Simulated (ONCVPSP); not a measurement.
## Building the ONCV potential for Md (PBE, scalar-relativistic).

Input for ONCVPSP 4.0.1:

```
# ATOM AND REFERENCE CONFIGURATION
# atsym  z   nc   nv     iexc    psfile
  Md 101.00   14    4        4      upf
#
#   n    l    f
    1    0    2.00
    2    0    2.00
    2    1    6.00
    3    0    2.00
    3    1    6.00
    3    2   10.00
    4    0    2.00
    4    1    6.00
    4    2   10.00
    4    3   14.00
    5    0    2.00
    5    1    6.00
    5    2   10.00
    5    3   12.00
    6    0    2.00
    6    1    6.00
    6    2    1.00
    7    0    1.00
#
# PSEUDOPOTENTIAL AND OPTIMIZATION
# lmax
    2
#
#   l,   rc,      ep,       ncon, nbas, qcut
    0    1.70    0.00    4    7    8.30
    1    2.25    0.00    4    7    6.40
    2    2.45    0.00    3    7    4.50
#
# LOCAL POTENTIAL
# lloc, lpopt,  rc(5),   dvloc0
    4    3    1.10    1.00
#
# VANDERBILT-KLEINMAN-BYLANDER PROJECTORs
# l, nproj, debl
    0    2    2.60
    1    3    3.00
    2    1    1.70
#
# MODEL CORE CHARGE
# icmod, fcfact, rcfact
    3    4.00    1.05
#
# LOG DERIVATIVE ANALYSIS
# epsh1, epsh2, depsh
   -4.00    5.00    0.02
#
# OUTPUT GRID
# rlmax, drl
    6.00    0.01
#
# TEST CONFIGURATIONS
# ncnf
    4
# nvcnf
#   n    l    f
    4
    6    0    2.00
    6    1    6.00
    6    2    1.00
    7    0    2.00
#
    4
    6    0    2.00
    6    1    6.00
    6    2    1.00
    7    0    0.00
#
    4
    6    0    2.00
    6    1    6.00
    6    2    0.00
    7    0    0.00
#
    4
    6    0    2.00
    6    1    6.00
    6    2    2.00
    7    0    0.00
#
```

Command:

```bash
oncvpsp.x < Md.dat > Md.out
```

Resulting log (shortened: citation, most of the input echo, consistency checks and plot data are left out):

```
ONCVPSP  (Optimized Norm-Conservinng Vanderbilt PSeudopotential)
scalar-relativistic version 4.0.1

#   n    l    f        energy (Ha)
    1    0    2.00    -5.3913218E+03
    2    0    2.00    -1.0463682E+03
    2    1    6.00    -8.3447531E+02
    3    0    2.00    -2.7205895E+02
    3    1    6.00    -2.1455664E+02
    3    2   10.00    -1.7230331E+02
    4    0    2.00    -7.3210021E+01
    4    1    6.00    -5.4536756E+01
    4    2   10.00    -3.8433873E+01
    4    3   14.00    -2.2254598E+01
    5    0    2.00    -1.7210825E+01
    5    1    6.00    -1.1212152E+01
    5    2   10.00    -5.6673908E+00
    5    3   12.00    -6.3033103E-01
    6    0    2.00    -2.6918539E+00
    6    1    6.00    -1.3037171E+00
    6    2    1.00    -2.7605825E-01
    7    0    1.00    -3.9106175E-01

Reference configufation results
  iterations    29
  all-electron total energy (Ha)   -3.56534591D+04

Begin loop to  construct optimized pseudo wave functions
and semi-local pseudopoentials for all angular momenta

Calculating optimized projector #   1

 for l=   0

    Fraction of norm inside rc  0.890324
    Optimizing pswf for qcut=   8.29 a_B^-1,  ecut=  34.40 Ha
    Residual kinetic energy error=  3.62D-07 Ha
 ERROR pspot:  first pseudo wave function has node,          program will stop
 ERROR pspot: try changing psp parameters for this l
```

The run stopped because the optimised pseudo-wave of the first projector has a node, so the radial equation cannot be inverted for a potential.

The run took about 0.32 s on one core of a shared server CPU.
